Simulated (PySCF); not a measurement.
Ge(Me)(SH)3 (CH₆GeS₃), SMILES [SH][Ge]([SH])([CH3])[SH].

The structure is a stationary point at B3LYP-D3(BJ)/def2-SVP. One conformer was computed; it need not be the lowest.

Vertical ionisation energy (IE) and electron affinity (EA) in eV. Rows of orbital energies are one-electron estimates. Where ΔSCF, EOM or ADC give a negative EA the extra electron is unbound and the value depends on the basis.

```tsv
level	IE	EA
−ε(HOMO), −ε(LUMO), HF/def2-TZVP (PySCF)	(withheld)	(withheld)
−ε(HOMO), −ε(LUMO), PBE/def2-TZVP (PySCF)	6.12	1.88
```

Q: Fill in the missing entries. (An estimate is asked for; the answer gives what the named calculation found.)

A: 
- −ε(HOMO), −ε(LUMO), HF/def2-TZVP (PySCF), IE: 10.14
- −ε(HOMO), −ε(LUMO), HF/def2-TZVP (PySCF), EA: -2.68
